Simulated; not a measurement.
Md I, 101 electrons, occupied as [Rn] 5f13.25 7s1.75 (fractional occupations, a model configuration).

Calculated with a radial shooting solver on a logarithmic mesh with Libxc functionals: Dirac Kohn-Sham, PBEsol, spin-unpolarised, spherical densities, finite nucleus; open shells are shared between the two j in proportion to 2j + 1; Fermi nuclear charge, rms radius 5.89 fm (estimated from 0.836 A^(1/3) + 0.57 fm).

Energy parts (eV):
part                       energy
total                  -974244.62
kinetic                1262760.53
electron-nucleus      -2580583.29
Hartree                 358917.11
exchange-correlation    -15338.97

Orbitals (lengths in bohr, moments of r in powers of bohr; r(max) is where P^2 peaks):
orbital     occ.  eigenvalue (eV)      <r>    r(max)       <r^4>   <1/r>
1s1/2          2        -145717.6  0.01182  0.006781   1.174e-07   146.3
2s1/2          2        -28230.20  0.04867   0.04185  0.00001512   37.88
2p1/2          2        -27359.72  0.03878   0.02891   8.329e-06   37.98
2p3/2          4        -21204.58  0.05031   0.03910  0.00001881   25.41
3s1/2          2        -7327.660   0.1274    0.1189   0.0005371   13.61
3p1/2          2        -6918.248   0.1188    0.1092   0.0004453   13.55
3p3/2          4        -5465.859   0.1395    0.1292   0.0008034   10.20
3d3/2          4        -4820.462   0.1196   0.09855   0.0004958   10.11
3d5/2          6        -4543.503   0.1255    0.1037   0.0005825   9.508
4s1/2          2        -1960.035   0.2746    0.2634     0.01042   5.838
4p1/2          2        -1767.989   0.2713    0.2583     0.01032   5.737
4p3/2          4        -1371.872   0.3104    0.2960     0.01738   4.592
4d3/2          4        -1068.550   0.3038    0.2824     0.01727   4.421
4d5/2          6        -998.6240   0.3149    0.2928     0.01978   4.208
4f5/2          6        -598.7455   0.2971    0.2437     0.01816   3.973
4f7/2          8        -579.2025   0.3024    0.2481     0.01936   3.894
5s1/2          2        -449.5285   0.5567    0.5344      0.1680   2.658
5p1/2          2        -369.4043   0.5724    0.5444      0.1927   2.548
5p3/2          4        -265.7288   0.6547    0.6191      0.3302   2.105
5d3/2          4        -148.4630   0.7143    0.6538      0.5054   1.886
5d5/2          6        -133.2017   0.7425    0.6771      0.5923   1.799
5f5/2    5.67857          -5.2069    1.082    0.7981       5.682   1.257
5f7/2    7.57143          -3.0943    1.137    0.8160       8.331   1.208
6s1/2          2         -60.2038    1.235     1.122       4.250   1.095
6p1/2          2         -36.4425    1.380     1.214       7.068  0.9672
6p3/2          4         -21.0892    1.687     1.444       16.56  0.7660
7s1/2       1.75          -3.8510    3.871     3.202       481.4  0.3232

The highest occupied level is 5f7/2 at -3.094 eV. Summed over all electrons, <r^2> = 84.80 bohr^2, which gives a Langevin (diamagnetic) susceptibility term of -67.2 x 10^-6 cm^3/mol. The density falls to 0.001 e/bohr^3 at r = 4.92 bohr.

The calculation behind this took 0.23 s (wall time) on one thread (processor not recorded).
